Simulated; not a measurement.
`[F][Zn][C]1=CCS1` at its PBE0-D4/def2-TZVP geometry, where that method's forces vanish. Total charge 0; spin multiplicity 1.

| atom | x (Å) | y (Å) | z (Å) |
| --- | --- | --- | --- |
| F1 | -1.768 | 2.694 | -2.726 |
| Zn2 | -1.137 | 1.543 | -1.573 |
| C3 | -0.442 | 0.301 | -0.329 |
| C4 | 0.797 | -0.012 | 0.091 |
| C5 | 0.496 | -1.090 | 1.081 |
| S6 | -1.291 | -0.878 | 0.703 |
| H7 | 1.762 | 0.391 | -0.195 |
| H8 | 0.856 | -2.088 | 0.826 |
| H9 | 0.727 | -0.860 | 2.123 |

**Question.** For each bond, give half the difference of the two atoms' forces along it (eV/Å; positive pushes the atoms apart) under PBE-D4, r2SCAN-D4, B3LYP-D4, ωB97M-V in def2-TZVPP. (An estimate is asked.)

**Answer.** Computed: 
```csv
bond,length (Å),PBE-D4,r2SCAN-D4,B3LYP-D4,ωB97M-V
F1–Zn2,1.747,0.29,-0.07,0.13,0.03
Zn2–C3,1.891,-0.41,-0.23,-0.07,0.01
C3–C4,1.345,0.57,0.33,0.03,-0.17
C3–S6,1.782,0.27,0.23,0.30,0.12
C4–C5,1.494,0.02,0.07,0.25,0.29
C4–H7,1.084,-0.14,-0.16,-0.19,-0.07
C5–S6,1.838,0.31,0.26,0.42,0.10
C5–H8,1.092,0.10,-0.05,-0.15,-0.16
C5–H9,1.092,0.10,-0.05,-0.15,-0.16
```

B3LYP here is the variant with VWN-RPA as its local correlation; programs differ in this.

Wall-clock times of runs on this molecule (9 atoms): PBE-D4/def2-TZVPP single point, 2.9 s; r2SCAN-D4/def2-TZVPP single point, 5.5 s; wB97M-V/def2-TZVPP single point, 14 s; PBE0-D4/def2-TZVP vibrational analysis, 2.8 min. They ran on 4 threads of Arm Neoverse V2. The hosts were shared, so the times are rough. The program was a development build.
